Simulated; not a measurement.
`BC([SiH3])Cl` + `[CH3][Al]([F])[SH]` → `[CH3][Al]([F])[S][SiH3]` + `BCCl`  (ligand exchange at the Si–C bond)

Calculated with an electronic-structure code (gas phase, PBE0-D4/def2-TZVP geometries, no zero-point term in ΔE). CCSD(T)/CBS adds triple-zeta CCSD(T) − MP2 to the extrapolated MP2 energy (def2 sets, frozen cores). Functionals use def2-TZVPP. B3LYP here is the variant with VWN-RPA as its local correlation; programs differ in this. One conformer a species, not always the lowest.

| level | ΔE (eV) |
| --- | --- |
| PBE0-D4 | -0.56 |
| PBE0 | -0.56 |
| B3LYP | -0.54 |
| CCSD/def2-TZVPP | -0.53 |

**Question.** What does CCSD(T)/CBS give? (Best estimate.)

**Answer.** The calculation gave: -0.55 eV. The listed levels differ from it by -0.01, -0.01, 0.01, 0.02 eV.

Largest T1 diagnostic among the species: 0.012.

From PBE to PBE0 (25 % exact exchange), in def2-TZVPP and without D4, ΔE moves by −0.05 eV. In def2-TZVPP, CCSD(T) changes the Hartree–Fock value by +0.15 eV (the triples alone add +0.02 eV) and MP2 changes it by +0.12 eV.

CCSD(T)/CBS has its own doubt, a few kJ/mol and more with outer-core shells, so smaller differences from it don't rank the levels.

Wall times of runs on species here (7 to 11 atoms): PBE0-D4/def2-TZVPP single point (4 runs), 1.8 to 7.5 s each; CCSD(T)/def2-TZVPP single point (4 runs), 17 s to 2.3 min each. They ran on 2 to 4 threads of various Arm Neoverse and Intel Xeon processors (where recorded). Some hosts were shared, so the times are rough. The program was a development build.
